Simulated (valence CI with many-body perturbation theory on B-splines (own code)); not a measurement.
**Pa⁵¹⁺: what the settings do**

Computed by valence CI with perturbative core correlation (CI+MBPT): four valence electrons over a frozen Dirac-Fock core [Kr], a basis of 6 s, 6 p, 5 d, 5 f, 1 g functions for each j, with the one-electron correlation potential Σ1, the two-electron term Σ2, the three-electron term Σ3, Breit, model QED; selected CI, second order for the rest, scaled by the run's own slope (own B-spline code, finite nucleus).

The last digits are not significant, and no measured levels were compared; by estimate large intervals hold to a few tenths of a per cent, small ones and those within an open d or f shell to about a per cent. Only levels of the ground parity were solved; by the run's estimate the other parity begins above the list, which can be wrong where configurations are misplaced.

The reference run has the lowest level (4d3/2^4) J=0 and an ionisation energy of 2969.33 eV. Its largest variational space holds 8952 state functions.

Levels are named by their leading jj configuration (3d3/2^4 stands for four electrons in 3d with j = 3/2), which in mixed levels can hold well under half, so a name can repeat and another be missing. Letters in brackets count levels of one name in rising energy.

Changed runs:
A. correlating orbitals by l 3 3 3 3 1 → 1 3 1 3 3
B. cutoff of virtual states (hartree) 16562 → 5040
C. correlating orbitals by l 3 3 3 3 1 → 3 1 4 3 3
D. factor on the speed of light 1 → 1.1 (bad on purpose)

Excitation energies of the reference run in cm⁻¹, and shifts in cm⁻¹:

| Level | Reference | A | B | C | D |
| --- | --- | --- | --- | --- | --- |
| (4d3/2^3 4d5/2) J=1 | 403336 | +7.4 | -18 | +45 | -79004 |
| (4d3/2^3 4d5/2) J=4 | 457509 | -36 | -18 | -4.4 | -78675 |
| (4d3/2^3 4d5/2) J=2 | 470399 | -33 | -19 | -0.2 | -80596 |
| (4d3/2^3 4d5/2) J=3 | 483051 | -39 | -18 | -8.9 | -80057 |
| (4d3/2^2 4d5/2^2) J=2 [a] | 843275 | -14 | -36 | +52 | -156439 |
| (4d3/2^2 4d5/2^2) J=0 [a] | 844423 | -3.9 | -37 | +59 | -157937 |
| (4d3/2^2 4d5/2^2) J=4 [a] | 859801 | -28 | -36 | +40 | -157920 |
| (4d3/2^2 4d5/2^2) J=3 [a] | 865241 | -25 | -37 | +45 | -158198 |
| (4d3/2^2 4d5/2^2) J=5 | 883852 | -50 | -36 | +16 | -157257 |
| (4d3/2^2 4d5/2^2) J=6 | 899421 | -69 | -36 | -2.9 | -157126 |
| (4d3/2^2 4d5/2^2) J=1 | 903491 | -47 | -37 | +16 | -158867 |
| (4d3/2^2 4d5/2^2) J=3 [b] | 915011 | -63 | -36 | -0.3 | -157297 |
| Ionisation energy (eV) | 2969.33 | +0.0028 | -0.008 | +0.013 | -7.22 |

Timing: 4 timed runs behind this needed 30 to 33 s of wall time each, on one thread of Arm Neoverse V2. The hosts were shared, so the times are rough.
